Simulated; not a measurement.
Input file:

```yaml
crystal:
  periodic: [false, false, false]
  atoms:
    - { symbol: O, position_ang: [-2.197934, 0.210828, 2.121488] }
    - { symbol: Si, position_ang: [-0.82438, -0.568736, 1.386661] }
    - { symbol: Si, position_ang: [0.214816, 0.614442, -0.276825] }
    - { symbol: Si, position_ang: [1.936784, -0.541578, -1.179115] }
    - { symbol: S, position_ang: [-1.103081, 1.217194, -1.868013] }
    - { symbol: H, position_ang: [-2.888098, 0.214532, 1.348674] }
    - { symbol: H, position_ang: [0.097964, -0.771192, 2.498532] }
    - { symbol: H, position_ang: [-1.195359, -1.892933, 0.87395] }
    - { symbol: H, position_ang: [0.763861, 1.828967, 0.329446] }
    - { symbol: H, position_ang: [2.638782, 0.241622, -2.186017] }
    - { symbol: H, position_ang: [2.89834, -0.906203, -0.148498] }
    - { symbol: H, position_ang: [1.480864, -1.771402, -1.809834] }
    - { symbol: H, position_ang: [-1.80226, 2.089658, -1.075749] }
basis:
  gaussian: { orbitals: STO-3G }
hamiltonian:
  xc: pbe
md:
  timestep: 0.5
  n_steps: 225
  ensemble: nve
  temperature: 300.0
  initial_velocities: maxwell_boltzmann
  seed: 952888
  masses: [{ species: H, mass: 2.014 }]
scf:
  lower_state_search: "off"
```

Run as:

```bash
$ dft run input.yaml --threads 1 --pin off --max-ram 2048MiB --backend cpu --events-out ev --progress --plain --runs-dir out
```

Hardware: 1 thread of Arm Neoverse V1, on a shared host.

Task: Roughly how long does this run take, and how much memory?

Result: 8.5 min, with a peak of 0.088 GiB, for 226 ionic steps.
